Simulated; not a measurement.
Results of a calculation; reference values are marked as such.
Problem. All-electron atom: the seaborgium ion Sg+ in [Hg] 5f14 6p5.75 6d3 7s2 7d0.25 (fractional occupations, a model configuration). Level of theory: Dirac Kohn-Sham, BLYP, spin-unpolarised, spherical densities, finite nucleus; open shells are shared between the two j in proportion to 2j + 1; Fermi nuclear charge, rms radius 5.97 fm (estimated from 0.836 A^(1/3) + 0.57 fm) (a radial shooting solver on a logarithmic mesh with Libxc functionals). Some entries of the table are withheld. Estimate them.

orbital,occ.,eigenvalue (hartree),<r^2> (bohr^2)
1s1/2,2,-6068.767,0.0001705
2s1/2,2,-1201.175,0.002446
2p1/2,2,(1),0.001613
2p3/2,4,(2),0.002763
3s1/2,2,-316.7809,0.01601
3p1/2,2,-300.4261,0.01410
3p3/2,4,-230.4912,0.02008
3d3/2,4,-204.8316,0.01479
3d5/2,6,-192.0819,0.01633
4s1/2,2,-87.63895,(3)
4p1/2,2,-79.81178,0.07072
4p3/2,4,-60.33968,0.09545
4d3/2,4,-48.07734,0.09164
4d5/2,6,-44.75853,0.09890
4f5/2,6,-28.61246,(4)
4f7/2,8,-27.66014,(5)
5s1/2,2,-21.54293,0.2873
5p1/2,2,-18.16995,(6)
5p3/2,4,-12.85657,(7)
5d3/2,4,-7.93320,0.4749
5d5/2,6,-7.16129,0.5155
6s1/2,2,-3.71269,1.307
6p1/2,1.91667,-2.61663,1.559
6p3/2,3.83333,-1.68456,2.308
5f5/2,6,-1.56141,0.8581
5f7/2,8,-1.42499,0.9084
7s1/2,2,-0.56044,(8)
6d3/2,1.2,-0.52504,4.807
6d5/2,1.8,-0.46336,5.520
7d3/2,0.1,-0.10701,59.71
7d5/2,0.15,-0.10274,65.03

Solution. 
(1) 2p1/2 eigenvalue (hartree): -1167.017
(2) 2p3/2 eigenvalue (hartree): -874.0356
(3) 4s1/2 <r^2> (bohr^2): 0.07238
(4) 4f5/2 <r^2> (bohr^2): 0.08677
(5) 4f7/2 <r^2> (bohr^2): 0.09003
(6) 5p1/2 <r^2> (bohr^2): 0.3016
(7) 5p3/2 <r^2> (bohr^2): 0.4067
(8) 7s1/2 <r^2> (bohr^2): 8.514

Time and hardware: the run behind this took 0.32 s of wall time on one thread (processor not recorded).
